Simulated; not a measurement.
The numbers below are computed, except where a source is named.
Bh+, 106 electrons, occupied as [Rn] 5f14 6d4 7s2. Level of theory: Dirac Kohn-Sham, PBE, spin-unpolarised, spherical densities, point nucleus; open shells are shared between the two j in proportion to 2j + 1 (a radial shooting solver on a logarithmic mesh with Libxc functionals).

Normalised radial functions P(r) = r R(r) (large component), r in bohr:

```
   r/bohr * 6p3/2, o 6d3/2, + 7p1/2 (the largest magnitude, 0.989, reaches the edge; | marks zero, & curves that meet)
 0.002029                             &
 0.002794                             &+
 0.003879                             o&
 0.005384                             o&
 0.007415                             o+*
  0.01029                             o +*
  0.01429                             |o+ *
  0.01968                             |o+  *
  0.02732                             |+o  *
  0.03792                             +  o*
  0.05222                            +*    o
  0.07249                        * +  |    o
  0.09983                      *    + |  o
   0.1386                           o*| +
   0.1924                      o      |   +    *
   0.2649                        o    +       *
   0.3678                      * +    |   o
   0.5105               *          +  |         o
   0.7031                             *   o+
    0.976                  o          |       +             *
    1.355        o                    +                          *
    1.866        o         +          |                *
     2.59            +  o             |     *
    3.567              +       o      |*
    4.952                    +      o *
    6.874                          +  &
    9.466                            +&
    13.14                             &
```

6p3/2: eigenvalue -47.240 eV, 4 radial nodes at r = 0.0515, 0.143, 0.321, 0.698 bohr, <r> = 1.40 bohr, 90 % of the charge inside 2.01 bohr. 6d3/2: eigenvalue -14.108 eV, 3 radial nodes at r = 0.123, 0.318, 0.766 bohr, <r> = 1.97 bohr, 90 % of the charge inside 3.00 bohr. 7p1/2 (empty): eigenvalue -9.073 eV, 5 radial nodes at r = 0.0393, 0.119, 0.272, 0.582, 1.37 bohr, <r> = 3.29 bohr, 90 % of the charge inside 4.84 bohr.

The run behind this took 0.19 s of wall time on one thread (processor not recorded).
